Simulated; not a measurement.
Ionisation ladder of tungsten, from W to W21+. Each ion is in the ground configuration listed by NIST, and IE = E(next ion) - E(this ion). Method: scalar-relativistic Kohn-Sham, PBEsol, spin-polarised, spherical densities, finite nucleus; open shells are filled with parallel spins first (spin-orbit coupling, left out, can overturn this in heavy ions); Fermi nuclear charge, rms radius 5.3658 fm; computed with a radial shooting solver on a logarithmic mesh with Libxc functionals.

[
 {"species": "W", "configuration": "[Xe] 4f14 5d4 6s2", "IE, Delta-SCF (eV)": "7.482", "-e(HOMO) (eV)": "4.781", "HOMO": "6s down", "IE, NIST (eV)": "7.864", "kind": "exp.", "error (eV)": "-0.382"},
 {"species": "W+", "configuration": "[Xe] 4f14 5d4 6s1", "IE, Delta-SCF (eV)": "16.534", "-e(HOMO) (eV)": "12.781", "HOMO": "5d up", "IE, NIST (eV)": "16.4", "kind": "semi-emp.", "error (eV)": "+0.164"},
 {"species": "W2+", "configuration": "[Xe] 4f14 5d4", "IE, Delta-SCF (eV)": "26.464", "-e(HOMO) (eV)": "20.985", "HOMO": "5d up", "IE, NIST (eV)": "26.0", "kind": "semi-emp.", "error (eV)": "+0.464"},
 {"species": "W3+", "configuration": "[Xe] 4f14 5d3", "IE, Delta-SCF (eV)": "38.158", "-e(HOMO) (eV)": "32.146", "HOMO": "5d up", "IE, NIST (eV)": "38.2", "kind": "semi-emp.", "error (eV)": "-0.042"},
 {"species": "W4+", "configuration": "[Xe] 4f14 5d2", "IE, Delta-SCF (eV)": "50.774", "-e(HOMO) (eV)": "44.340", "HOMO": "5d up", "IE, NIST (eV)": "51.6", "kind": "semi-emp.", "error (eV)": "-0.826"},
 {"species": "W5+", "configuration": "[Xe] 4f14 5d1", "IE, Delta-SCF (eV)": "64.123", "-e(HOMO) (eV)": "57.356", "HOMO": "5d up", "IE, NIST (eV)": "64.77", "kind": "semi-emp.", "error (eV)": "-0.647"},
 {"species": "W6+", "configuration": "[Xe] 4f14", "IE, Delta-SCF (eV)": "123.04", "-e(HOMO) (eV)": "109.26", "HOMO": "4f", "IE, NIST (eV)": "122.0", "kind": "semi-emp.", "error (eV)": "+1.0"},
 {"species": "W7+", "configuration": "[Xe] 4f13", "IE, Delta-SCF (eV)": "144.55", "-e(HOMO) (eV)": "136.71", "HOMO": "5p down", "IE, NIST (eV)": "141", "kind": "semi-emp.", "error (eV)": "+3.3"},
 {"species": "W8+", "configuration": "[Kr] 4d10 4f14 5s2 5p4", "IE, Delta-SCF (eV)": "160.76", "-e(HOMO) (eV)": "150.69", "HOMO": "4f down", "IE, NIST (eV)": "160", "kind": "semi-emp.", "error (eV)": "+0.6"},
 {"species": "W9+", "configuration": "[Kr] 4d10 4f14 5s2 5p3", "IE, Delta-SCF (eV)": "183.74", "-e(HOMO) (eV)": "172.29", "HOMO": "4f down", "IE, NIST (eV)": "179", "kind": "semi-emp.", "error (eV)": "+4.7"},
 {"species": "W10+", "configuration": "[Kr] 4d10 4f14 5s2 5p2", "IE, Delta-SCF (eV)": "210.64", "-e(HOMO) (eV)": "193.47", "HOMO": "5p up", "IE, NIST (eV)": "209", "kind": "semi-emp.", "error (eV)": "+1.7"},
 {"species": "W11+", "configuration": "[Kr] 4d10 4f13 5s2 5p2", "IE, Delta-SCF (eV)": "214.84", "-e(HOMO) (eV)": "216.97", "HOMO": "5p up", "IE, NIST (eV)": "232", "kind": "semi-emp.", "error (eV)": "-16.8"},
 {"species": "W12+", "configuration": "[Kr] 4d10 4f14 5s2", "IE, Delta-SCF (eV)": "258.73", "-e(HOMO) (eV)": "242.31", "HOMO": "4f", "IE, NIST (eV)": "258", "kind": "semi-emp.", "error (eV)": "+0.4"},
 {"species": "W13+", "configuration": "[Kr] 4d10 4f13 5s2", "IE, Delta-SCF (eV)": "292.53", "-e(HOMO) (eV)": "275.39", "HOMO": "4f down", "IE, NIST (eV)": "291", "kind": "semi-emp.", "error (eV)": "+1.8"},
 {"species": "W14+", "configuration": "[Kr] 4d10 4f12 5s2", "IE, Delta-SCF (eV)": "327.74", "-e(HOMO) (eV)": "309.91", "HOMO": "4f down", "IE, NIST (eV)": "325", "kind": "semi-emp.", "error (eV)": "+2.4"},
 {"species": "W15+", "configuration": "[Kr] 4d10 4f11 5s2", "IE, Delta-SCF (eV)": "365.41", "-e(HOMO) (eV)": "345.81", "HOMO": "4f down", "IE, NIST (eV)": "362", "kind": "semi-emp.", "error (eV)": "+3.5"},
 {"species": "W16+", "configuration": "[Kr] 4d10 4f11 5s1", "IE, Delta-SCF (eV)": "392.63", "-e(HOMO) (eV)": "373.45", "HOMO": "4f down", "IE, NIST (eV)": "388", "kind": "semi-emp.", "error (eV)": "+4.7"},
 {"species": "W17+", "configuration": "[Kr] 4d10 4f11", "IE, Delta-SCF (eV)": "421.44", "-e(HOMO) (eV)": "402.27", "HOMO": "4f down", "IE, NIST (eV)": "421", "kind": "semi-emp.", "error (eV)": "+0.7"},
 {"species": "W18+", "configuration": "[Kr] 4d10 4f10", "IE, Delta-SCF (eV)": "460.65", "-e(HOMO) (eV)": "440.88", "HOMO": "4f down", "IE, NIST (eV)": "462", "kind": "semi-emp.", "error (eV)": "-1.4"},
 {"species": "W19+", "configuration": "[Kr] 4d10 4f9", "IE, Delta-SCF (eV)": "501.07", "-e(HOMO) (eV)": "480.70", "HOMO": "4f down", "IE, NIST (eV)": "503", "kind": "semi-emp.", "error (eV)": "-1.5"},
 {"species": "W20+", "configuration": "[Kr] 4d10 4f8", "IE, Delta-SCF (eV)": "542.62", "-e(HOMO) (eV)": "521.71", "HOMO": "4f down", "IE, NIST (eV)": "543", "kind": "semi-emp.", "error (eV)": "-0.8"},
 {"species": "W21+", "configuration": "[Kr] 4d10 4f7", "IE, Delta-SCF (eV)": "596.13", "-e(HOMO) (eV)": "574.23", "HOMO": "4f up", "IE, NIST (eV)": "595", "kind": "semi-emp.", "error (eV)": "+1.6"}
]

Reference values: NIST Atomic Spectra Database (exp. = measured, semi-emp. = semi-empirical, theory = theoretical value adopted there). Errors are taken from the NIST values before rounding. The ionisation energy per charge of the ion left behind rises most, in proportion, at W6+ ([Xe] 4f14), from 10.687 to 17.577 eV. Against the entries that are not theoretical the mean signed error is -0.1 % and the largest -7.2 %. Open shells are spherical and high-spin; term and fine-structure splittings are not resolved. Spin-orbit splitting is averaged out at the scalar-relativistic level.

Time and hardware: 23 timed runs behind this took 0.22 to 4.2 s of wall time each (median 0.27 s), on one thread (processor not recorded).
